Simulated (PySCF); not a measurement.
**Substituent chemical shifts**

Parent skeleton `[CH3:1][SiH2:2][CH:3]=[O:4]`; one hydrogen on atom 1 is replaced by X. Hydrogens on one atom are averaged.

[PySCF 2.14.0 with density-fitted response routines: shielding tensors at PBE0/pcSseg-1 (GIAO); GFN2-xTB geometry; one averaged value for each set of equivalent atoms; in vacuum; non-relativistic Hamiltonian; one conformer]

Scale: ¹³C, ²⁹Si, ¹H vs TMS; ¹⁷O against H2O (reference shieldings calculated alike).

Q: Give δ (ppm) for X = NHCOCH3, 2-thienyl, C2H5, OSiH3, N=CH2, COCF3, CH2OH.

A: 
```
        X                   SMILES    C1    Si2     C3     O4  H(C1)  H(Si2)  H(C3)
  NHCOCH3        CC(=O)NC[SiH2]C=O  24.6  -78.6  261.3  888.3   2.68    4.93  12.40
2-thienyl        O=C[SiH2]Cc1cccs1  17.4  -59.6  247.0  972.4   2.89    4.17  11.90
     C2H5             CCC[SiH2]C=O  13.2  -50.3  246.3  955.8   1.18    4.16  12.39
    OSiH3        O=C[SiH2]CO[SiH3]  54.1  -56.8  247.3  950.8   3.96    4.49  12.36
    N=CH2            C=NC[SiH2]C=O  53.5  -56.8  246.0  968.8   4.06    3.98  12.55
    COCF3  O=C[SiH2]CC(=O)C(F)(F)F  27.9  -75.0  242.9  979.4   2.96    4.22  12.21
    CH2OH             O=C[SiH2]CCO  14.5  -62.7  246.8  881.5   1.36    4.32  12.44
```

Q: Which position responds most, and to which substituents?

A: O4: from 881.5 ppm with CH2OH to 979.4 ppm with COCF3.

Unscaled 17O shifts of doubly bonded oxygen tend to come out too high, by tens of ppm or more. Experimental scales use liquid or dissolved standards, which lie at an offset from isolated H2O (liquid H2O: subtract about 36 ppm).

Timing: 7 timed runs behind this (PBE0/pcSseg-1 NMR shielding; inputs of 13 to 17 atoms) took 31 to 71 s of wall time each (median 37 s), on one thread of Arm Neoverse N1. The hosts were shared, so the times are rough.
